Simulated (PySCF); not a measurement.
This PySCF input asks for the NMR shieldings of `InChI=1S/C3H9AsSi/c1-3-2-4-5-3/h3-4H,2,5H2,1H3/t3-/m1/s1`; the geometry comes from GFN2-xTB.

```python
import basis_set_exchange as bse
import numpy as np
from pyscf import gto, dft
from pyscf.prop import nmr

atoms = """
C     1.675290   -0.430593   -0.009436
C     0.336030    0.274068   -0.150102
C    -0.406050    0.470183    1.183442
As   -2.325623    0.416245    0.619286
Si   -1.085729   -0.592685   -1.103661
H     2.345210    0.125724    0.647219
H     1.540634   -1.426423    0.410753
H     2.155536   -0.533813   -0.980883
H     0.509740    1.259472   -0.598139
H    -0.230102   -0.392128    1.836442
H    -0.100494    1.359461    1.741127
H    -2.265065    1.745674   -0.102266
H    -0.970378   -2.054879   -0.995530
H    -1.179677   -0.220778   -2.520418
"""
names = dict.fromkeys(["C", "As", "Si", "H"], "pcSseg-1")
basis = {el: gto.basis.parse(bse.get_basis(n, elements=[el], fmt="nwchem")) for el, n in names.items()}
mol = gto.M(atom=atoms, basis=basis, charge=0, verbose=0)
mf = dft.RKS(mol, xc="PBE0")
mf.grids.level = 2
mf.grids.alignment = dft.numint.BLKSIZE   # the property module wants whole blocks of grid points
mf.conv_tol = 1e-9
mf.kernel()

calc = nmr.RKS(mf)   # GIAO
C = mf.mo_coeff
Co = C[:, mf.mo_occ > 0]
resp = mf.gen_response(singlet=True, hermi=2)
def vind(x):   # induced exchange potential for any number of trial vectors
    d = np.einsum("pi,xij,qj->xpq", C, 2 * x.reshape(-1, C.shape[1], Co.shape[1]), Co, optimize=True)
    return np.einsum("xpq,pi,qj->xij", resp(d - d.transpose(0, 2, 1)), C, Co, optimize=True).ravel()
mo1, _ = nmr.rhf.solve_mo1(calc, with_cphf=vind)
sigma = calc.kernel(mo1)
for i, s in enumerate(sigma):   # ppm
    print("%2d %-2s %9.2f" % (i, mol.atom_pure_symbol(i), np.trace(s) / 3))
```

**Question.** Give the expected output.

**Answer.** 
```
 0 C     161.00
 1 C     152.57
 2 C     158.91
 3 As   1692.22
 4 Si    384.80
 5 H      30.50
 6 H      30.50
 7 H      30.60
 8 H      29.14
 9 H      30.04
10 H      29.35
11 H      28.14
12 H      27.31
13 H      26.90
```

These numbers come from an equivalent density-fitted implementation of the same equations, which agrees with the script to about 0.01 ppm for H and up to a few tenths of a ppm for heavy atoms, so last digits may differ.

Relativistic effects, spin–orbit coupling among them, are left out; they matter for As and for the light atoms bonded to it.

Size and cost of the density-fitted run: 161 basis functions, 32 s wall time on 1 thread of an Arm Neoverse N1, shared host; peak memory 0.69 GiB.
